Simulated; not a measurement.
Reactions of BClFH3Si, SMILES `B[SiH](F)Cl`.

Program: an electronic-structure code. Geometries: PBE0-D4/def2-TZVP. ΔE: electronic, gas phase. CCSD(T)/CBS adds triple-zeta CCSD(T) − MP2 to the extrapolated MP2 energy (def2 sets, frozen cores). This one scheme is used for every species. Elements past krypton have def2 core potentials. For Cd, Ga, Ge, In outer-core shells are correlated without core-valence functions, which leaves a few kJ/mol of doubt a bond. Scalar relativity is left out up to krypton. Each species was taken in one conformer, which may not be the lowest.

| reaction | CCSD/CBS(def2) (kJ/mol) |
| --- | --- |
| `B[SiH](F)Cl` + H–F → `B[SiH](F)F` + HCl | -41 |
| `B[SiH](F)Cl` + `C[NH][GeH2][Cl]` → `F[SiH](Cl)[NH][GeH2][Cl]` + `BC` | -190 |
| `B[SiH](F)Cl` + `O[CH]([SiH3])[GeH3]` → `B[CH](O)[GeH3]` + `F[SiH]([SiH3])Cl` | -46 |
| `B[SiH](F)Cl` + `[NH2][GeH3]` → `F[SiH](Cl)[NH][GeH3]` + BH₃ | -109 |
| `B[SiH](F)Cl` + `C=CCCC=C` → `B[SiH](F)C=C` + `C=CCCCl` | 130 |
| `B[SiH](F)Cl` + `[OH][GeH3]` → `F[SiH](Cl)[O][GeH3]` + BH₃ | -163 |
| `B[SiH](F)Cl` + `N[SiH3]` → `BN[SiH3]` + `F[SiH2]Cl` | -164 |
| `B[SiH](F)Cl` + `[NH2][Ga]([F])[O][SiH3]` → `B[SiH](Cl)O[SiH3]` + `[NH2][Ga]([F])[F]` | 14 |
| `B[SiH](F)Cl` + `C[O][In]([OH])[O][SiH3]` → `B[SiH](F)OC` + `[OH][In]([Cl])[O][SiH3]` | -99 |
| `B[SiH](F)Cl` + `[OH][Cd][Cl]` → `B[SiH](O)F` + `[Cl][Cd][Cl]` | -120 |

(1) Give the CCSD(T)/CBS values in the same order. (An estimate is asked.)

Largest T1 diagnostic: 0.016, for `C[O][In]([OH])[O][SiH3]`.

## Answers

(1) The program gave: -38, -190, -51, -109, 129, -161, -165, 14, -94, -114 kJ/mol.

Wall times of runs on species here (2 to 16 atoms): PBE0-D4/def2-TZVP relaxation (30 runs), 0.65 s to 3.7 min each on 2 to 4 threads, plus one NVIDIA H100 GPU for 3 of the runs; PBE0-D4/def2-TZVP vibrational analysis (25 runs), 1.2 s to 4.5 min each on 2 to 4 threads, plus one NVIDIA H100 GPU for one of the runs. They ran on various AMD EPYC, Arm Neoverse and Intel Xeon processors (where recorded). Some hosts and some GPUs were shared, so the times are rough. The program was a development build.
